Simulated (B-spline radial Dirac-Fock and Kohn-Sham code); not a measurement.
These are calculated numbers from a radial B-spline solver; the model is multi-electron Dirac-Fock with separately optimised hole states, Breit and Lamb-shift corrections added in first order. Correlation and solid-state effects are left out.

**Question.** An atom or ion in its tabulated ground configuration has these computed binding energies (the last is its least bound level). Which is it?

| level | binding energy (eV) |
| --- | --- |
| K | 25546.5 |
| L1 | 3845.9 |
| L3 | 3385.3 |
| M1 | 753.5 |
| M3 | 607.5 |
| M4 | 406.0 |
| N4,5 | 34.30 |

**Answer.** Ag²⁺: Z = 47 with 45 electrons, [Kr] 4d9. The hydrogen-like estimate √(E/Ry) = 43.3 for the K level lies 3.7 below Z (screening lowers it, relativity raises it); the outermost level, at 34.30 eV, fixes the charge.

**Question.** An atom or ion in its tabulated ground configuration has these computed binding energies (the last is its least bound level). Which is it?

| level | binding energy (eV) |
| --- | --- |
| K | 42676.0 |
| L1 | 9646.6 |
| L2,3 | 9067.1 |

**Answer.** La⁴⁸⁺: Z = 57 with 9 electrons, [He] 2s2 2p5. The hydrogen-like estimate √(E/Ry) = 56.0 for the K level lies 1.0 below Z (screening lowers it, relativity raises it); the outermost level, at 9067.1 eV, fixes the charge.

**Question.** Identify the element and charge state from the binding energies below (tabulated ground configuration; the least bound level is included).

```
level  binding energy (eV)
    K              84529.6
   L1              18061.9
   L2              17462.4
   L3              15626.9
   M1               6748.8
   M3               6042.4
 M4,5               5637.7
```

**Answer.** Au⁵⁶⁺: Z = 79 with 23 electrons, [Ar] 3d5. The hydrogen-like estimate √(E/Ry) = 78.8 for the K level lies 0.2 below Z (screening lowers it, relativity raises it); the outermost level, at 5637.7 eV, fixes the charge.

**Question.** An atom or ion in its tabulated ground configuration has these computed binding energies (the last is its least bound level). Which is it?

```
level  binding energy (eV)
   1s             165264.2
   2s              36395.8
2p3/2              27895.9
3p1/2              12322.5
3p3/2              10457.6
   4s               6120.8
4p3/2               5264.4
```

**Answer.** Db⁶⁹⁺: Z = 105 with 36 electrons, [Ar] 3d10 4s2 4p6. The hydrogen-like estimate √(E/Ry) = 110.2 for the K level lies 5.2 above Z (screening lowers it, relativity raises it); the outermost level, at 5264.4 eV, fixes the charge.
